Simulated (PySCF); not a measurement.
C₂H₃AlBr₂ (SMILES C=[CH][Al]([Br])[Br]), singlet, geometry from GFN2-xTB (such geometries of metal compounds can be far from the true shape), atoms displaced at random by about 0.08 Å a coordinate. This happens to leave the C=C bond strongly compressed, so the results are for a strained structure far from equilibrium.

The PySCF input:
```python
from pyscf import gto, scf, dft

mol = gto.M(
    atom='''
Al   -0.08672937   -0.30690530   -0.44403734
Br   -0.51344441   -1.33159417    1.50714111
Br    0.45568655    1.92862053   -0.26466839
C    -0.11481924   -1.11070882   -2.28218520
C     0.05156909   -0.58538935   -3.12230284
H    -0.43938417   -2.16449288   -2.28411824
H     0.18361982   -0.87474986   -4.18398927
H     0.46950088    0.61839268   -3.31811655
''',
    basis='sto-3g',
    verbose=4,
)

mf = dft.RKS(mol)
mf.xc = 'b3lyp'
mf.kernel()
g = mf.nuc_grad_method()
grad = g.kernel()
```

### Question
What is the computed HOMO-LUMO gap (B3LYP/STO-3G, gradient in PySCF)?

### Answer
7.14 eV

### Question
Predict the total energy from B3LYP/STO-3G, gradient.

### Answer
-5408.3854 Eh

### Question
Give the dipole moment at the level B3LYP/STO-3G, gradient.

### Answer
2.08 D

### Question
What is the computed nuclear repulsion energy (B3LYP/STO-3G, gradient)?

### Answer
592.5664 Eh

### Question
What is the computed number of basis functions (B3LYP/STO-3G, gradient)?

### Answer
58
